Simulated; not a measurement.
Question: Ds, configuration [Rn] 5f14 6d9 7s1 (a chosen configuration; the ground configuration is not known). All-electron calculation, Dirac Kohn-Sham, Wu-Cohen GGA, spin-unpolarised, spherical densities, finite nucleus; open shells fill j = l - 1/2 first; Fermi nuclear charge, rms radius 6.05 fm (estimated from 0.836 A^(1/3) + 0.57 fm). Program: a radial shooting solver on a logarithmic mesh with Libxc functionals. Some entries of the table are withheld. Estimate them.

| orbital | occ. | eigenvalue (eV) | r(max) (bohr) | <r^2> (bohr^2) |
|---|---|---|---|---|
| 1s1/2 | 2 | -182177.3 | 0.005546 | 0.0001504 |
| 2s1/2 | 2 | (1) | 0.03589 | 0.002142 |
| 2p1/2 | 2 | (2) | 0.02368 | 0.001388 |
| 2p3/2 | 4 | (3) | 0.03533 | 0.002537 |
| 3s1/2 | 2 | -9766.832 | 0.1030 | 0.01411 |
| 3p1/2 | 2 | -9297.876 | 0.09383 | (4) |
| 3p3/2 | 4 | -6942.878 | 0.1165 | (5) |
| 3d3/2 | 4 | -6201.117 | 0.08816 | 0.01342 |
| 3d5/2 | 6 | -5789.239 | 0.09375 | 0.01495 |
| 4s1/2 | 2 | -2752.322 | 0.2282 | 0.06358 |
| 4p1/2 | 2 | -2523.394 | 0.2225 | 0.06175 |
| 4p3/2 | 4 | -1857.728 | 0.2641 | 0.08601 |
| 4d3/2 | 4 | -1499.228 | 0.2501 | 0.08192 |
| 4d5/2 | 6 | -1389.584 | 0.2609 | 0.08889 |
| 4f5/2 | 6 | -918.4691 | 0.2139 | 0.07671 |
| 4f7/2 | 8 | -886.4708 | 0.2184 | 0.07978 |
| 5s1/2 | 2 | -694.0162 | 0.4560 | 0.2480 |
| 5p1/2 | 2 | (6) | 0.4607 | 0.2581 |
| 5p3/2 | 4 | (7) | 0.5397 | 0.3571 |
| 5d3/2 | 4 | -257.0951 | 0.5597 | 0.4076 |
| 5d5/2 | 6 | -230.2592 | 0.5824 | 0.4437 |
| 6s1/2 | 2 | -116.9132 | 0.9143 | 1.067 |
| 6p1/2 | 2 | -81.7073 | 0.9642 | 1.240 |
| 5f5/2 | 6 | -57.6969 | (8) | 0.6489 |
| 5f7/2 | 8 | -52.3384 | (9) | 0.6826 |
| 6p3/2 | 4 | -45.2016 | 1.164 | 1.897 |
| 7s1/2 | 1 | -8.0308 | 2.232 | 7.978 |
| 6d3/2 | 4 | -7.2365 | 1.444 | 3.999 |
| 6d5/2 | 5 | -4.8380 | 1.545 | 4.943 |
| 7p1/2 | 0 | -2.2746 | 2.781 | 15.59 |

Answer: 
(1) 2s1/2 eigenvalue (eV): -36675.75
(2) 2p1/2 eigenvalue (eV): -35722.66
(3) 2p3/2 eigenvalue (eV): -25937.96
(4) 3p1/2 <r^2> (bohr^2): 0.01234
(5) 3p3/2 <r^2> (bohr^2): 0.01831
(6) 5p1/2 eigenvalue (eV): -592.7201
(7) 5p3/2 eigenvalue (eV): -405.1591
(8) 5f5/2 r(max) (bohr): 0.6348
(9) 5f7/2 r(max) (bohr): 0.6479

The run behind this took 0.3 s on one thread (processor not recorded).
